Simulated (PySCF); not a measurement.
## C7H7N: calculation and literature

Atoms are numbered as in `[CH2:1]=[CH:2][c:3]1[cH:4][cH:5][cH:6][cH:7][n:8]1`; H(Xn) means a hydrogen on atom n. Ha(C1) is cis to C3; Hb(C1) is trans to C3.

Published estimates (parent shift plus substituent increments) and measurements: δ ¹H H(C2) 6.84; Ha(C1) 6.22; Hb(C1) 5.45 ppm (measured; solution, not stated per compound (mostly CDCl3 or CCl4); Pretsch, Buehlmann, Badertscher, Structure Determination of Organic Compounds, 4th ed. (2009)).
δ ¹³C C3 155.7; C7 149.5; C5 137.0; C4 122.4; C6 121.2; δ ¹H H(C7) 8.47; H(C5) 7.48; H(C4) 7.18; H(C6) 7.02 ppm (estimated from measurements, as parent shift plus tabulated substituent increment; solution, not stated per compound (mostly CDCl3 or CCl4); Pretsch, Buehlmann, Badertscher, Structure Determination of Organic Compounds, 4th ed. (2009)). Coupling constants: ³J(H(C2),Hb(C1)) (cis) 11.3 Hz, ³J(H(C2),Ha(C1)) (trans) 18.5 Hz, ²J(Ha(C1),Hb(C1)) 1.4 Hz.

Calculated, not measured (PySCF 2.14): spin–spin couplings from B3LYP/pcJ-1 (spin–dipole term only in couplings to heteroatoms), GIAO B97-2/pcSseg-1 shieldings, geometry from PBE0-D3(BJ)/def2-SVP. Gas phase, non-relativistic Hamiltonian, one conformer.

(1) What does the calculation give, and how does it compare?

(2) How far are the unscaled ¹H shifts from the references?

(3) How far are the unscaled ¹³C shifts from the references?

Results:

(1) 
Reference values: measured (solution, not stated per compound (mostly CDCl3 or CCl4); Pretsch, Buehlmann, Badertscher, Structure Determination of Organic Compounds, 4th ed. (2009)).
```json
{"atoms": "H(C2)", "quantity": "δ ¹H", "reference": "6.84", "computed": "6.61"}
{"atoms": "Ha(C1)", "quantity": "δ ¹H", "reference": "6.22", "computed": "7.29"}
{"atoms": "Hb(C1)", "quantity": "δ ¹H", "reference": "5.45", "computed": "5.72"}
```

Reference values: estimated from measurements, as parent shift plus tabulated substituent increment (solution, not stated per compound (mostly CDCl3 or CCl4); Pretsch, Buehlmann, Badertscher, Structure Determination of Organic Compounds, 4th ed. (2009)).
```csv
atoms,quantity,reference,computed,"computed, scaled"
C3,δ ¹³C,155.7,156.3,154.5
C7,δ ¹³C,149.5,152.0,150.2
C5,δ ¹³C,137.0,138.7,136.9
C4,δ ¹³C,122.4,124.8,123.1
C6,δ ¹³C,121.2,123.9,122.2
H(C7),δ ¹H,8.47,8.64,–
H(C5),δ ¹H,7.48,7.58,–
H(C4),δ ¹H,7.18,6.89,–
H(C6),δ ¹H,7.02,6.95,–
```

Computed shifts are σ(ref) − σ with the named reference compound (TMS for H and C) calculated as an isolated molecule at the same level. The measured values may be among those fitted. Scaled to experiment by linear calibration (H and C: mostly CDCl3 data, vs TMS): ¹³C: δ = 181.80 − 0.997σ (rms 1.9 ppm, 49 shifts). A few per cent of atoms miss by over 2 rms, more outside the fitted compound classes.

Coupling constants in Hz:
```tsv
coupling	reference	computed	source
³J(H(C2),Hb(C1)) cis	11.3	11.4	measured; solution (compiled); Pretsch, Buehlmann, Badertscher, Structure Determination of Organic Compounds, 4th ed., Springer 2009
³J(H(C2),Ha(C1)) trans	18.5	18.1	measured; solution (compiled); Pretsch, Buehlmann, Badertscher, Structure Determination of Organic Compounds, 4th ed., Springer 2009
²J(Ha(C1),Hb(C1))	1.4	2.8	measured; solution (compiled); Pretsch, Buehlmann, Badertscher, Structure Determination of Organic Compounds, 4th ed., Springer 2009
```

(2) Mean signed difference +0.15 ppm, mean absolute 0.31 ppm over 7 comparisons; the largest is +1.07 ppm at Ha(C1) (hydrogen on a terminal =CH2 carbon).

(3) Mean signed difference +1.98 ppm, mean absolute 1.98 ppm over 5 comparisons; the largest is +2.7 ppm at C6 (aromatic CH).

15 of the 27 published NMR values on file for this molecule are compared.

Unscaled 3J(H,H) at this level run about 10 % above measured values.

Wall times with 15 atoms in the input: B97-2/pcSseg-1 NMR shielding, 17 s; B3LYP/pcJ-1 indirect spin-spin coupling, 65 s. They ran on one thread (processor not recorded). Each time covers all that its run computed.
